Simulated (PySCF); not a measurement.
Compound: bromofluoroform, CBrF3.
InChI=1S/CBrF3/c2-1(3,4)5

The closed-shell ground state was solved at several levels (PySCF, density fitting, gas phase). Geometry: GFN2-xTB; no solvent, vibrations or thermal averaging. The calculation is non-relativistic and has no spin–orbit coupling, an omission that weighs most on bromine.

```json
{"level": "wB97X-D/def2-SVPD", "basis functions": "130", "HOMO (eV)": "-11.17", "LUMO (eV)": "0.56", "gap (eV)": "11.73", "dipole (D)": "0.44"}
{"level": "PBE0/pcSseg-1", "basis functions": "109", "HOMO (eV)": "-9.21", "LUMO (eV)": "-0.89", "gap (eV)": "8.32", "dipole (D)": "0.36"}
```

Task: What might B3LYP/pcJ-1 (pcSseg-1 on Br) (149 basis functions) give for the same quantities?

Result: HOMO -8.88 eV, LUMO -1.16 eV, gap 7.72 eV, dipole 0.43 D.

Task: Over all these levels, which gives the widest orbital gap and which the narrowest?

Result: wB97X-D/def2-SVPD (range-separated hybrid) has the widest, 11.73 eV, and B3LYP/pcJ-1 (pcSseg-1 on Br) (global hybrid, 20 % exact exchange) the narrowest, 7.72 eV. Functional and basis both differ between the two, so the spread mixes both effects.

Task: How far do the dipole and the HOMO energy spread over the levels?

Result: The dipole runs from 0.36 to 0.44 D (mean 0.41 D) and the HOMO from -11.17 to -8.88 eV.

Cost: 3 timed runs behind this (inputs of 5 atoms) took 5.2 to 9.2 s of wall time each, on one thread (processor not recorded). Among them: PBE0/pcSseg-1 NMR shielding, 5.2 s; TDDFT wB97X-D/def2-SVPD, 7.7 s. Each time covers all that its run computed.
